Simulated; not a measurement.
A set of 12 reactions (group exchange), with CCSD(T)/CBS values in kJ/mol:

```json
{"reaction": "`Cl[CH]([GeH3])Br` + `[Cl][SnH3]` → `[Cl][SnH2][GeH3]` + `ClCBr`", "ΔE": "-67.9"}
{"reaction": "`O=COC(F)(F)F` + `F[SiH2]Cl` → `F[SiH](Cl)C(F)(F)F` + `O=CO`", "ΔE": "-24.8"}
{"reaction": "`C[C](=N)[AlH2]` + `CNB(C)C` → `C[B](C)[AlH2]` + `CNC(C)=N`", "ΔE": "153.2"}
{"reaction": "`NCOC=O` + `C[CH2][AlH2]` → `C[CH2][AlH][CH2]N` + `O=CO`", "ΔE": "-29.8"}
{"reaction": "`C[SiH](O)S` + `[CH3][GeH]([CH3])[Br]` → `[CH3][Ge]([CH3])([CH3])[Br]` + `O[SiH2]S`", "ΔE": "10.9"}
{"reaction": "`[F][Ge]([F])([F])[SH]` + `CC(C)C` → `C[C](C)(C)[Ge]([F])([F])[F]` + H₂S", "ΔE": "29.4"}
{"reaction": "`O[Si]1(Cl)CO1` + `F/C=C\\I` → `F[Si]1(Cl)CO1` + `O/C=C\\I`", "ΔE": "-61.9"}
{"reaction": "`CNB(C)C` + SiH₄ → `CNB(C)[SiH3]` + CH₄", "ΔE": "9.6"}
{"reaction": "`O[Si]S` + CH₄ → `C[Si]S` + H₂O", "ΔE": "123.7"}
{"reaction": "`CSC(F)[SiH3]` + `[OH][SbH2]` → `[OH][SbH][SiH3]` + `CSCF`", "ΔE": "-49.0"}
{"reaction": "`C[O][W]([NH2])(=[O])=[S]` + CH₄ → `[CH3][W]([NH2])(=[O])=[S]` + CH₃OH", "ΔE": "114.0"}
{"reaction": "`BOB[SiH2][AlH2]` + `[CH3][AlH2]` → `[CH3][AlH][SiH2][AlH2]` + `BOB`", "ΔE": "-35.5"}
```

Computed with an electronic-structure code on PBE0-D4/def2-TZVP structures; ΔE is electronic, products minus reactants. CCSD(T)/CBS is the MP2 limit (def2-TZVPP, def2-QZVPP) plus CCSD(T) − MP2 in def2-TZVPP, frozen cores. This one scheme is used for every species. Double bonds are as drawn, so ΔE can hold a change between cis and trans. Functionals use def2-TZVPP. B3LYP here is the variant with VWN-RPA as its local correlation; programs differ in this. Elements past krypton have def2 core potentials. For Br, Ge, I, Sb, Sn, W outer-core shells are correlated without core-valence functions, which leaves a few kJ/mol of doubt a bond. Scalar relativity is left out up to krypton. Each species was taken in one conformer, which may not be the lowest.

Question: Give the mean, mean absolute and largest difference (level minus CCSD(T)/CBS, kJ/mol) for: PBE-D4, r2SCAN-D4, PBE0-D4, ωB97X-V, ωB97M-V, PBE, r2SCAN, PBE0, B3LYP, HF/def2-TZVPP, MP2/def2-TZVPP, SCS-MP2/def2-TZVPP, MP2/def2-QZVPP, HF/CBS(def2). (An estimate is asked.)

Answer: Computed: 
```
             level  mean  mean absolute  largest
            PBE-D4  -1.2            6.7    -16.5
         r2SCAN-D4   2.7            6.1    -13.9
           PBE0-D4  -1.1            5.0    -17.1
           ωB97X-V   3.3            5.4    -12.1
           ωB97M-V   3.6            4.0      8.3
               PBE  -0.4            7.6    -16.8
            r2SCAN   3.0            6.5    -14.0
              PBE0  -0.2            5.6    -17.4
             B3LYP   4.3            7.6     18.8
     HF/def2-TZVPP   8.4           12.0     27.7
    MP2/def2-TZVPP   2.0            3.6      6.2
SCS-MP2/def2-TZVPP   4.0            5.0      7.8
    MP2/def2-QZVPP   0.6            2.4      4.2
      HF/CBS(def2)   8.4           12.1     28.7
```

The largest T1 diagnostic in the set is 0.022, for `[CH3][W]([NH2])(=[O])=[S]` (customary mark 0.02).

CCSD(T)/CBS is a level of theory with its own doubt, and the functionals carry their triple-zeta basis error, so these figures describe this set and don't rank the functionals.

Wall-clock times of runs on species here (3 to 17 atoms): PBE-D4/def2-TZVPP single point (44 runs), 0.2 to 13 s each on 2 to 4 threads, plus one NVIDIA H100 GPU for 3 of the runs; r2SCAN-D4/def2-TZVPP single point (44 runs), 0.45 to 16 s each on 2 to 4 threads, plus one NVIDIA H100 GPU for 3 of the runs; wB97X-V/def2-TZVPP single point (44 runs), 0.45 to 16 s each on 2 to 4 threads, plus one NVIDIA H100 GPU for 3 of the runs; MP2/def2-QZVPP single point (34 runs), 4.3 to 44 s each on 2 to 4 threads, plus one NVIDIA H100 GPU for 4 of the runs; CCSD(T)/def2-QZVPP single point (10 runs), 1.4 s to 9 min each on 2 to 4 threads, plus one NVIDIA H100 GPU for one of the runs; PBE0-D4/def2-TZVP vibrational analysis (38 runs), 0.8 s to 4.6 min each on 2 to 4 threads, plus one NVIDIA H100 GPU for 2 of the runs. They ran on various AMD EPYC, Arm Neoverse and Intel Xeon processors (where recorded). Some hosts and some GPUs were shared, so the times are rough. The program was a development build.
